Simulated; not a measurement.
Reactions of AlClH4Si (`[SiH3][AlH][Cl]`).

Program: an electronic-structure code. Geometries: PBE0-D4/def2-TZVP. ΔE: electronic, gas phase. CBS: MP2 limit from def2 TZ/QZ plus the TZ coupled-cluster correction, frozen cores. This one scheme is used for every species. Functionals use def2-TZVPP. Elements past krypton have def2 core potentials. For Sn outer-core shells are correlated without core-valence functions, which leaves a few kJ/mol of doubt a bond. Each species was taken in one conformer, which may not be the lowest.

| reaction | CCSD(T)/CBS(def2) (kJ/mol) |
| --- | --- |
| `[SiH3][AlH][Cl]` + `F[SiH]([SiH3])P` → `P[SiH2][AlH][Cl]` + `F[SiH2][SiH3]` | 0 |
| `[SiH3][AlH][Cl]` + `FBC[SiH3]` → `FB([SiH3])C[SiH3]` + `[AlH2][Cl]` | ? |
| `[SiH3][AlH][Cl]` + `CC(C)CCCl` → `[SiH3][AlH][CH2]CCl` + `CC(C)Cl` | 190 |
| `[SiH3][AlH][Cl]` + `CBBF` → `[CH3][AlH][SiH3]` + `FBBCl` | 82 |
| `[SiH3][AlH][Cl]` + `C#C[CH](C)[SnH3]` → `C#C[SiH2][AlH][Cl]` + `C[CH2][SnH3]` | ? |
| `[SiH3][AlH][Cl]` + `FCSS` → `FC([SiH3])SS` + `[AlH2][Cl]` | 24 |
| `[SiH3][AlH][Cl]` + NH₃ → `[NH2][AlH][SiH3]` + HCl | ? |
| `[SiH3][AlH][Cl]` + `CNC` → `C[N](C)[AlH][Cl]` + SiH₄ | -94 |
| `[SiH3][AlH][Cl]` + `N=C=O` → `O=C=[N][AlH][Cl]` + SiH₄ | -142 |

(1) Fill in the missing values. (An estimate is asked.)

Largest T1 diagnostic: 0.018, for `N=C=O`.

## Answers

(1) Computed: `[SiH3][AlH][Cl]` + `FBC[SiH3]` → `FB([SiH3])C[SiH3]` + `[AlH2][Cl]`: +31.8 kJ/mol; `[SiH3][AlH][Cl]` + `C#C[CH](C)[SnH3]` → `C#C[SiH2][AlH][Cl]` + `C[CH2][SnH3]`: -46.5 kJ/mol; `[SiH3][AlH][Cl]` + NH₃ → `[NH2][AlH][SiH3]` + HCl: +69.7 kJ/mol.

Wall-clock times of runs on species here (2 to 17 atoms): PBE0-D4/def2-TZVPP single point (26 runs), 0.2 to 16 s each on 2 to 4 threads, plus one NVIDIA H100 GPU for 2 of the runs; PBE0-D4/def2-TZVP vibrational analysis (22 runs), 1.5 s to 3.5 min each on 2 to 4 threads. They ran on various AMD EPYC and Arm Neoverse processors (where recorded). Some hosts and some GPUs were shared with other jobs. The program was a development build.
